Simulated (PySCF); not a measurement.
C$_{2}$HF$_{3}$N (SMILES [NH+]#CC(F)(F)F), charge +1, singlet, at a GFN2-xTB geometry; PBE/6-31G, IEF-PCM(dimethylsulfoxide) (PySCF).

Here is a job for PySCF.
```python
from pyscf import gto, scf, dft, solvent

mol = gto.M(
    atom='''
C    -0.003579   -0.003884   -0.437017
C     0.008959    0.009723    1.094095
F     0.003499    1.239912   -0.856209
F     1.068177   -0.640323   -0.848217
F    -1.092436   -0.622119   -0.830686
N     0.018274    0.019832    2.231530
H     0.026637    0.028908    3.252825
''',
    basis='6-31g',
    charge=1,
    spin=0,
    verbose=4,
)

mf = dft.RKS(mol)
mf.xc = 'pbe'
mf = mf.PCM()
mf.with_solvent.method = 'IEF-PCM'
mf.with_solvent.eps = 46.826
mf.kernel()
```

Output, abridged:

```
PySCF version 2.14.0

[INPUT] verbose = 4
[INPUT] num. atoms = 7
[INPUT] num. electrons = 46
[INPUT] charge = 1
[INPUT] spin (= nelec alpha-beta = 2S) = 0
[INPUT] symmetry False subgroup None
[INPUT] Mole.unit = angstrom
[INPUT] Symbol           X                Y                Z      unit          X                Y                Z       unit  Magmom
[INPUT]  1 C     -0.003579000000  -0.003884000000  -0.437017000000 AA   -0.006763329800  -0.007339696268  -0.825842441779 Bohr   0.0
[INPUT]  2 C      0.008959000000   0.009723000000   1.094095000000 AA    0.016930056350   0.018373807109   2.067539904256 Bohr   0.0
[INPUT]  3 F      0.003499000000   1.239912000000  -0.856209000000 AA    0.006612151710   2.343094098562  -1.618000515388 Bohr   0.0
[INPUT]  4 F      1.068177000000  -0.640323000000  -0.848217000000 AA    2.018561982560  -1.210035101260  -1.602897824200 Bohr   0.0
[INPUT]  5 F     -1.092436000000  -0.622119000000  -0.830686000000 AA   -2.064404848615  -1.175634526888  -1.569769035510 Bohr   0.0
[INPUT]  6 N      0.018274000000   0.019832000000   2.231530000000 AA    0.034532855200   0.037477048502   4.216980538751 Bohr   0.0
[INPUT]  7 H      0.026637000000   0.028908000000   3.252825000000 AA    0.050336634780   0.054628202809   6.146948381138 Bohr   0.0

nuclear repulsion = 241.726908828361
number of shells = 32
number of NR pGTOs = 136
number of NR cGTOs = 56
basis = 6-31g
ecp = {}

******** <class 'pyscf.solvent._attach_solvent.PCMRKS'> ********
method = PCMRKS
initial guess = minao
damping factor = 0
level_shift factor = 0
DIIS = <class 'pyscf.scf.diis.CDIIS'>
diis_start_cycle = 1
diis_space = 8
diis_damp = 0
SCF conv_tol = 1e-09
SCF conv_tol_grad = None
SCF max_cycles = 50
direct_scf = True
direct_scf_tol = 1e-13
XC library pyscf.dft.libxc version 7.1.2
    S. Lehtola, C. Steigemann, M. J. T. Oliveira, and M. A. L. Marques,  SoftwareX 7, 1–5 (2018)
XC functionals = pbe
    J. P. Perdew, K. Burke, and M. Ernzerhof,  Phys. Rev. Lett. 77, 3865 (1996)
    J. P. Perdew, K. Burke, and M. Ernzerhof,  Phys. Rev. Lett. 78, 1396 (1997)
    J. P. Perdew, K. Burke, and M. Ernzerhof,  Phys. Rev. Lett. 77, 3865 (1996)
    J. P. Perdew, K. Burke, and M. Ernzerhof,  Phys. Rev. Lett. 78, 1396 (1997)
radial grids:
    Treutler-Ahlrichs [JCP 102, 346 (1995); DOI:10.1063/1.469408] (M4) radial grids

becke partition: Becke, JCP 88, 2547 (1988); DOI:10.1063/1.454033
pruning grids: <function nwchem_prune>
grids dens level: 3
symmetrized grids: False
atomic radii adjust function: <function treutler_atomic_radii_adjust>
small_rho_cutoff = 0
******** <class 'pyscf.solvent.pcm.PCM'> (In testing) ********

WARN: PCM is an experimental feature. It is still in testing.
Features and APIs may be changed in the future.

lebedev_order = 29 (302 grids per sphere)
eps = 46.826
frozen = False
Set gradient conv threshold to 3.16228e-05
Initial guess from minao.
tot grids = 94736
PCM E_diel = -0.000489160291516987
Solvent Energy = -0.000489160291516987
init E= -431.596708490253
  HOMO = -0.382269835960978  LUMO = -0.0591036105271906  gap/eV = 8.79380
PCM E_diel = -0.121888239500304
Solvent Energy = -0.121888239500304
cycle= 1 E= -430.098661840085  delta_E=  1.5  |g|= 0.939  |ddm|= 3.17
  HOMO = -0.325995954805999  LUMO = -0.178719997040213  gap/eV = 4.00758
PCM E_diel = -0.11490752314934
Solvent Energy = -0.11490752314934
cycle= 2 E= -429.428609209416  delta_E= 0.67  |g|= 2.17  |ddm|= 2.53
  HOMO = -0.404005499750783  LUMO = -0.148672101052806  gap/eV = 6.94798
PCM E_diel = -0.109387717261601
Solvent Energy = -0.109387717261601
cycle= 3 E= -430.25835007472  delta_E= -0.83  |g|= 0.339  |ddm|= 1.73
  HOMO = -0.410094141707089  LUMO = -0.148217630283049  gap/eV = 7.12602
PCM E_diel = -0.115163432545438
Solvent Energy = -0.115163432545438
cycle= 4 E= -430.280923088576  delta_E= -0.0226  |g|= 0.106  |ddm|= 0.261
  HOMO = -0.403334490861067  LUMO = -0.150008684900836  gap/eV = 6.89335
PCM E_diel = -0.1130669049799
Solvent Energy = -0.1130669049799
cycle= 5 E= -430.28328592756  delta_E= -0.00236  |g|= 0.0219  |ddm|= 0.0781
  HOMO = -0.405545458206168  LUMO = -0.148124583760105  gap/eV = 7.00478
PCM E_diel = -0.113336040269661
Solvent Energy = -0.113336040269661
cycle= 6 E= -430.283402077552  delta_E= -0.000116  |g|= 0.00133  |ddm|= 0.0221
  HOMO = -0.405768437768415  LUMO = -0.148156914754845  gap/eV = 7.00997
PCM E_diel = -0.113364572608769
Solvent Energy = -0.113364572608769
cycle= 7 E= -430.283402370508  delta_E= -2.93e-07  |g|= 0.0003  |ddm|= 0.00122
  HOMO = -0.405747652358604  LUMO = -0.148096701221994  gap/eV = 7.01104
PCM E_diel = -0.113365194090041
Solvent Energy = -0.113365194090041
cycle= 8 E= -430.28340239497  delta_E= -2.45e-08  |g|= 4.43e-05  |ddm|= 0.000325
  HOMO = -0.405747001516629  LUMO = -0.148099582019997  gap/eV = 7.01094
PCM E_diel = -0.113364638775689
Solvent Energy = -0.113364638775689
cycle= 9 E= -430.283402395322  delta_E= -3.51e-10  |g|= 2.06e-05  |ddm|= 3.66e-05
  HOMO = -0.405746451822282  LUMO = -0.148099685342388  gap/eV = 7.01093
PCM E_diel = -0.113364271203198
Solvent Energy = -0.113364271203198
Extra cycle  E= -430.283402395057  delta_E= 2.65e-10  |g|= 4.44e-05  |ddm|= 4.51e-05
converged SCF energy = -430.283402395057
```
